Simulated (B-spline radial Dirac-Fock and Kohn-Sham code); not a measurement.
**Magnetic form factor of the 5f shell of No¹⁵⁺**

System: nobelium as No¹⁵⁺, 1s2 2s2 2p6 3s2 3p6 3d10 4s2 4p6 4d10 4f14 5s2 5p6 5d10 5f7 6s2.

These are calculated numbers from a B-spline atomic structure program; the model is configuration-average Dirac-Fock orbitals. ⟨j_K⟩ is the integral of the 5f radial density with the spherical Bessel function j_K(4πsr), s = sin θ/λ.

Hund's rules give S = 7/2, L = 0, J = 7/2 for 5f7, so g = 2.000, and the dipole approximation is F = ⟨j0⟩ + C₂⟨j2⟩ with C₂ = (2 − g)/g = 0.000.

```csv
s (Å⁻¹),⟨j0⟩,⟨j2⟩,⟨j4⟩,⟨j6⟩,F (dipole)
0,1.0000,0.0000,0.0000,0.0000,1.0000
0.08,0.9644,0.0141,0.0001,0.0000,0.9644
0.1,0.9449,0.0218,0.0002,0.0000,0.9449
0.12,0.9215,0.0309,0.0004,0.0000,0.9215
0.15,0.8799,0.0469,0.0009,0.0000,0.8799
0.18,0.8313,0.0651,0.0018,0.0000,0.8313
0.22,0.7579,0.0917,0.0037,0.0001,0.7579
0.27,0.6567,0.1263,0.0078,0.0003,0.6567
0.32,0.5507,0.1595,0.0140,0.0007,0.5507
0.39,0.4053,0.1985,0.0265,0.0021,0.4053
0.47,0.2575,0.2266,0.0453,0.0052,0.2575
0.57,0.1161,0.2334,0.0721,0.0121,0.1161
0.7,0.0103,0.2027,0.1035,0.0264,0.0103
0.84,-0.0264,0.1436,0.1223,0.0455,-0.0264
1.02,-0.0131,0.0686,0.1190,0.0674,-0.0131
1.24,0.0211,0.0123,0.0873,0.0791,0.0211
1.5,0.0396,-0.0062,0.0435,0.0706,0.0396
```

Radial moments of the shell: ⟨r²⟩ = 0.7677, ⟨r⁴⟩ = 0.9025, ⟨r⁶⟩ = 1.500 in powers of bohr.
